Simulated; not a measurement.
HF$_{2}$InS, singlet, at a GFN2-xTB geometry (such geometries of metal compounds can be far from the true shape) (all electrons, no relativity).

The input:
Input:
```yaml
crystal:
  periodic: [false, false, false]
  atoms:
    - {symbol: In, position_ang: [-0.24954394, 0.10915787, -0.01933577]}
    - {symbol: F, position_ang: [-2.18820076, -0.27460427, -0.10649060]}
    - {symbol: F, position_ang: [0.26589489, 2.02206348, -0.08887046]}
    - {symbol: S, position_ang: [1.69274951, -1.30438501, 0.16003171]}
    - {symbol: H, position_ang: [2.44441368, -0.20570859, 0.14519490]}
basis:
  gaussian:
    orbitals: STO-3G
hamiltonian:
  xc: hf
magnetization: {spin_polarized: false}
correlation: {active_space: {window: {electrons: 2, orbitals: 2}}}
```

What does this run give for the total energy, number of basis functions?


total energy: -6272.767886 Ha
number of basis functions: 47
